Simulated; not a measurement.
Polarisability of neutral ruthenium, [Kr] 4d7 5s1, at imaginary frequency. All-electron calculation, non-relativistic Kohn-Sham, LDA (Slater exchange, Perdew-Wang correlation), spin-polarised, spherical densities, point nucleus; open shells are filled with parallel spins first (spin-orbit coupling, left out, can overturn this in heavy ions); relativity is left out, which matters for an element this heavy. Program: a radial shooting solver on a logarithmic mesh with Libxc functionals. Response by self-consistent Sternheimer equations with the Hartree and adiabatic LDA kernel.

w (hartree)  alpha1(iw) (bohr^3)
0.00266                    63.43
0.0143                     62.92
0.0360                     60.26
0.0697                     53.30
0.118                      42.26
0.186                      30.58
0.280                      21.12
0.413                      14.37
0.605                      9.658
0.892                      6.293
1.35                       3.842
2.12                       2.085
3.59                      0.9345
6.94                      0.3177
17.5                     0.07145

Static values: alpha1 = 63.45 bohr^3 (9.403 angstrom^3; uncoupled 105.5). C6 = 588.8, triple-dipole C9 = 25210 atomic units. One-pole (London) frequency 4 C6 / (3 alpha1^2) = 0.195 hartree, against 0.166 for minus the highest occupied eigenvalue. The dipole shielding factor is 1.000, as the force sum rule N/Z = 1.000 demands. Recommended static value: 72 bohr^3 (Schwerdtfeger and Nagle, 2023 table).

Timing: the calculation behind this took 1 s on one thread (processor not recorded).
